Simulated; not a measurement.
Computed with an electronic-structure code.

`F/C=C(\[SiH3])S`. Total charge 0; spin multiplicity 1. The geometry is a stationary point of PBE0-D4/def2-TZVP. It is one conformer, not always the lowest.

```xyz
10

F    -0.617   -1.714    1.156
C     0.212   -0.658    1.228
C     0.287    0.207    0.227
Si   -0.764   -0.028   -1.311
S     1.336    1.612    0.236
H     0.761   -0.636    2.163
H    -0.423    1.072   -2.248
H    -2.205    0.042   -0.964
H    -0.463   -1.335   -1.943
H     1.877    1.437    1.456
```

(1) What is the dipole moment at r2SCAN/def2-TZVPP? (Estimate.)

(2) And with PBE, B3LYP, ωB97M-V? (Best estimate.)

(3) Give the Mulliken charges with r2SCAN, B3LYP, ωB97M-V in def2-TZVPP. (Best estimate.)

## Answers

(1) The calculation gave: 1.22 D, with components (0.71, 0.22, 0.97) D in this frame, pointing from negative to positive charge.

(2) The calculation gave: PBE 1.19 D, B3LYP 1.22 D, ωB97M-V 1.23 D.

(3) The calculation gave: 
```tsv
atom	r2SCAN	B3LYP	ωB97M-V
F1	-0.20	-0.20	-0.19
C2	0.10	0.07	0.07
C3	-0.12	-0.09	-0.14
Si4	0.32	0.30	0.19
S5	-0.10	-0.11	-0.09
H6	0.08	0.10	0.10
H7	-0.06	-0.05	-0.01
H8	-0.06	-0.05	-0.01
H9	-0.06	-0.05	-0.01
H10	0.08	0.09	0.10
```

B3LYP here is the variant with VWN-RPA as its local correlation; programs differ in this.

Wall-clock times of runs on this molecule (10 atoms): PBE0-D4/def2-TZVPP single point, 2.6 s; wB97M-V/def2-TZVPP single point, 9 s; PBE0-D4/def2-TZVP relaxation, 21 s. They ran on 4 threads of Arm Neoverse V2. The hosts were shared, so the times are rough. The program was a development build.
